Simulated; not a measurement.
Results of a calculation; reference values are marked as such.
The curium ion Cm2+, 94 electrons, occupied as [Rn] 5f8. Level of theory: scalar-relativistic Kohn-Sham, PBE, spin-polarised, spherical densities, finite nucleus; open shells are filled with parallel spins first (spin-orbit coupling, left out, can overturn this in heavy ions); Fermi nuclear charge, rms radius 5.8153 fm (a radial shooting solver on a logarithmic mesh with Libxc functionals).

Unscreened Slater integrals over Kohn-Sham orbitals (eV). They are taken over the spin-up orbitals.

integral,value
"F0(5f,5f)",19.898
"F2(5f,5f)",9.7350
"F4(5f,5f)",6.3027
"F6(5f,5f)",4.6078
"F0(5f,6p)",16.197
"F2(5f,6p)",7.2420
"G2(5f,6p)",4.9662
"G4(5f,6p)",3.6210
"F0(5f,6s)",18.708
"G3(5f,6s)",5.9929
"F0(6p,6p)",14.508
"F2(6p,6p)",7.9243
"F0(6p,6s)",15.925
"G1(6p,6s)",9.7976
"F0(6s,6s)",18.077

Derived for the open shells (J is the average intra-shell exchange parameter used in DFT+U). 5f: F4/F2 = 0.647, F6/F2 = 0.473, J = (286 F2 + 195 F4 + 250 F6)/6435 = 0.8027 eV.

Run time: the calculation behind this took 0.32 s (wall time) on one thread (processor not recorded).
